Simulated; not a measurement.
One change: `CB[CH2][SbH2]` becomes `CBCN`.

PBE0-D4/def2-TZVP geometries, multiplicity 1. Each molecule was computed in one conformer, which needn't be the lowest.

Elements past krypton have def2 core potentials.

```tsv
property	`CB[CH2][SbH2]`
HOMO–LUMO gap (PBE0/def2-TZVPP) / eV	6.55
LUMO energy (ωB97M-V/def2-TZVPP) / eV	0.95
size of the dipole moment (B3LYP/def2-TZVPP) / D	1.10
size of the dipole moment (PBE/def2-TZVPP) / D	1.12
HOMO energy (ωB97M-V/def2-TZVPP) / eV	-9.31
HOMO energy (PBE/def2-TZVPP) / eV	-6.30
```

Q: What does the change do to each property? (Best estimate.)

A: the program gave:
```csv
property,`CBCN`,shift
HOMO–LUMO gap (PBE0/def2-TZVPP) / eV,6.03,-0.52
LUMO energy (ωB97M-V/def2-TZVPP) / eV,1.26,0.31
size of the dipole moment (B3LYP/def2-TZVPP) / D,1.31,0.21
size of the dipole moment (PBE/def2-TZVPP) / D,1.29,0.17
HOMO energy (ωB97M-V/def2-TZVPP) / eV,-9.12,0.19
HOMO energy (PBE/def2-TZVPP) / eV,-5.22,1.08
```

With PBE0 the HOMO rises by 0.57 eV and the LUMO rises by 0.05 eV, so the gap narrows by about 0.52 eV. PBE moves the HOMO by 1.08 eV and ωB97M-V by 0.19 eV. Dipoles are sizes alone; their direction can turn.

B3LYP here is the variant with VWN-RPA as its local correlation; programs differ in this.

Spin–orbit coupling is left out; it splits and shifts lone-pair levels of the heavy atoms by tenths of an eV.

Positive LUMOs are unbound, so they and the gaps depend on the basis.

Wall-clock times of runs on species here (12 atoms): PBE0-D4/def2-TZVPP single point (2 runs), 2.3 to 3.5 s each on 2 to 4 threads; wB97M-V/def2-TZVPP single point (2 runs), 7.5 to 15 s each on 2 to 4 threads; PBE0-D4/def2-TZVP relaxation (2 runs), 46 to 54 s each on 2 to 4 threads; PBE0-D4/def2-TZVP vibrational analysis, 3.1 min on 2 threads. They ran on Arm Neoverse V1 or Intel Xeon Platinum 8488C. The hosts were shared with other jobs. The program was a development build.
